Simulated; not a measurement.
Program: an electronic-structure code. Geometries: PBE0-D4/def2-TZVP. ΔE: electronic, gas phase. CCSD(T)/CBS adds triple-zeta CCSD(T) − MP2 to the extrapolated MP2 energy (def2 sets, frozen cores). Functionals use def2-TZVPP. B3LYP here is the variant with VWN-RPA as its local correlation; programs differ in this. For Ge outer-core shells are correlated without core-valence functions, which leaves a few kJ/mol of doubt a bond. Scalar relativity is left out up to krypton. Each species was taken in one conformer, which may not be the lowest.

Consider the isomerisation: `C=[CH][GeH2][CH2]F` → `C/[C]([GeH3])=C\F`.

```tsv
level	ΔE (kcal/mol)
B3LYP	-5.6
HF/def2-TZVPP	-4.5
CCSD/def2-TZVPP	-5.2
HF/CBS(def2)	-4.7
```

(1) What does CCSD(T)/CBS give? (Best estimate.)

Largest T1 diagnostic among the species: 0.012.

Answers

(1) The program gave: -5.6 kcal/mol. The listed levels differ from it by 0.0, 1.1, 0.4, 0.9 kcal/mol.

In def2-TZVPP, CCSD(T) changes the Hartree–Fock value by −1.1 kcal/mol (the triples alone add −0.4 kcal/mol) and MP2 changes it by −1.9 kcal/mol.

CCSD(T)/CBS has its own doubt, a few kJ/mol and more with outer-core shells, so smaller differences from it don't rank the levels.

Wall times of runs on species here (12 atoms): PBE0-D4/def2-TZVPP single point (2 runs), 3.7 to 4 s each; PBE0-D4/def2-TZVP relaxation (2 runs), 83 to 92 s each; CCSD(T)/def2-TZVPP single point (2 runs), 5.8 to 6.5 min each. They ran on 4 threads of Arm Neoverse V1. The hosts were shared, and the program was a development build.
